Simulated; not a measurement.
Consider the substitution at a C–C bond: `CC[CH2][SbH2]` + `O[Si](O)([SiH3])Br` → `CO[Si](O)([SiH3])Br` + `C[CH2][SbH2]`.

Program: an electronic-structure code. Geometries: PBE0-D4/def2-TZVP. ΔE: electronic, gas phase. CCSD(T)/CBS is the MP2 limit (def2-TZVPP, def2-QZVPP) plus CCSD(T) − MP2 in def2-TZVPP, frozen cores. DFT in def2-TZVPP. Elements past krypton have def2 core potentials. For Br, Sb outer-core shells are correlated without core-valence functions, which leaves a few kJ/mol of doubt a bond. Scalar relativity is left out up to krypton. Each species was taken in one conformer, which may not be the lowest.

| level | ΔE (kcal/mol) |
| --- | --- |
| r2SCAN-D4 | 12.6 |
| SCS-MP2/def2-TZVPP | 13.0 |

Question: What does CCSD(T)/CBS give? (Best estimate.)

Answer: the program gave: +13.4 kcal/mol. The listed levels differ from it by -0.8, -0.4 kcal/mol.

Largest T1 diagnostic among the species: 0.012.

In def2-TZVPP, CCSD(T) changes the Hartree–Fock value by +1.9 kcal/mol (the triples alone add +0.1 kcal/mol) and MP2 changes it by +3.1 kcal/mol.

CCSD(T)/CBS has its own doubt, a few kJ/mol and more with outer-core shells, so smaller differences from it don't rank the levels.

Wall times of runs on species here: PBE0-D4/def2-TZVP vibrational analysis (2 runs), 1.9 to 3 min each. They ran on 2 to 4 threads of Intel Xeon 6975P-C (where recorded). Some shared hosts; development build.
